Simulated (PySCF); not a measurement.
A database entry of computed molecular properties. Lists by class give the value and the number of equivalent atoms.

```json
{
 "formula": "CH11NOSi3",
 "smiles": "CN[SiH2][SiH2]O[SiH3]",
 "inchi": "InChI=1S/CH11NOSi3/c1-2-5-6-3-4/h2H,5-6H2,1,4H3",
 "charge": 0,
 "multiplicity": 1,
 "geometry_level": "PBE0-D3(BJ)/def2-SVP",
 "atoms_angstrom": [
  ["C", -1.864, 1.429, -0.05],
  ["N", -1.056, 0.347, 0.464],
  ["Si", -1.032, -1.28, -0.16],
  ["Si", 1.138, -1.968, 0.41],
  ["O", 2.108, -0.669, 0.025],
  ["Si", 2.031, 0.945, -0.364],
  ["H", -2.877, 1.485, 0.391],
  ["H", -1.37, 2.401, 0.116],
  ["H", -1.987, 1.314, -1.138],
  ["H", -0.805, 0.466, 1.441],
  ["H", -2.119, -2.204, 0.316],
  ["H", -1.181, -1.157, -1.645],
  ["H", 1.25, -2.246, 1.877],
  ["H", 1.616, -3.177, -0.326],
  ["H", 1.599, 1.774, 0.801],
  ["H", 1.128, 1.192, -1.527],
  ["H", 3.414, 1.357, -0.742]
 ],
 "electronic_structure_code": "PySCF",
 "results": {
  "PBE0-D3(BJ)/def2-SVP geometry optimisation, gas phase": {
   "point_group": "C1",
   "rotational_constants_GHz": [1.987, 1.435, 0.897]
  },
  "CAM-B3LYP/def2-SVPD ground state, ΔSCF and vertical TDDFT (core frozen in the response)": {
   "dipole_D": 1.74,
   "homo_eV": -8.18,
   "lumo_eV": 0.59,
   "S1_eV": 5.56,
   "strongest_line_of_10_singlets_eV": 7.15,
   "T1_tda_eV": 5.19,
   "polarisability_au": 105.9,
   "vertical_ip_eV": 8.8,
   "r2_bohr2_about_centre_of_nuclear_charge": 1357.3,
   "singlets_eV_and_f": [
    [5.56, 0.003],
    [6.14, 0.013],
    [6.57, 0.011],
    [6.71, 0.039],
    [6.74, 0.026],
    [7.09, 0.009],
    [7.15, 0.053],
    [7.2, 0.025],
    [7.3, 0.044],
    [7.52, 0.016]
   ],
   "triplets_tda_eV": [5.19, 5.61, 6.05, 6.41]
  },
  "KT3/pcSseg-1 ground state and GIAO shieldings, non-relativistic": {
   "shift_vs_computed_TMS_C_by_class_ppm": [
    [36.5, 1]
   ],
   "shift_vs_computed_TMS_H_by_class_ppm": [
    [5.22, 2],
    [4.82, 3],
    [4.78, 2],
    [2.78, 3],
    [-0.84, 1]
   ],
   "shielding_other_nuclei_by_class_ppm": [
    ["N", 245.0, 1],
    ["O", 335.7, 1],
    ["Si", 395.7, 1],
    ["Si", 405.5, 1],
    ["Si", 409.5, 1]
   ]
  },
  "delta-SCF UKS SCAN, pcX-2 on the ionised atom, pcseg-1 elsewhere, spin-free X2C; 2p3/2 from a spin–orbit splitting computed afterwards within the 2p shell": {
   "core_binding_eV": [
    ["Si2p3/2", 106.52, 1],
    ["Si2p3/2", 106.98, 1],
    ["Si2p3/2", 107.21, 1],
    ["C1s", 291.64, 1],
    ["N1s", 404.47, 1],
    ["O1s", 537.51, 1],
    ["Si1s", 1846.32, 1],
    ["Si1s", 1846.84, 1],
    ["Si1s", 1847.16, 1]
   ]
  }
 }
}
```

S1 lies 3.21 eV below the HOMO–LUMO gap; its leading configuration is HOMO→LUMO, weight 0.74. With B = h/(8π²I), that is 505.379 GHz u Å² over I, the principal moments of inertia are 254.4, 352.2 and 563.1 u Å² (most abundant isotopes). The principal polarisabilities are 91.3, 110.3 and 116.0 au; their mean is the isotropic value. No computed singlet falls in the visible range (750 to 380 nm, 1.65 to 3.26 eV); S1 lies 2.30 eV above its blue end.

 NMR classes are plain means over equivalent atoms (diastereotopic ones count apart unless rotation or inversion swaps them), as if these changed places fast; in this geometry the members of some classes differ.

Conformer computed: `[CH3:1][NH:2][SiH2:3][SiH2:4][O:5][SiH3:6]`: C1–N2–Si3–Si4 152°, N2–Si3–Si4–O5 -44°, Si3–Si4–O5–Si6 14°.

One conformer stands for the species.

Timing: 4 timed runs behind this (inputs of 17 atoms) took 36 s to 8.1 min of wall time each, on one thread (processor not recorded). Among them: KT3/pcSseg-1 NMR shielding, 36 s; TDDFT CAM-B3LYP/def2-SVPD, 2.6 min; PBE0-D3(BJ)/def2-SVP geometry optimisation, 8.1 min. The times give a sense of scale, and aren't a controlled comparison.
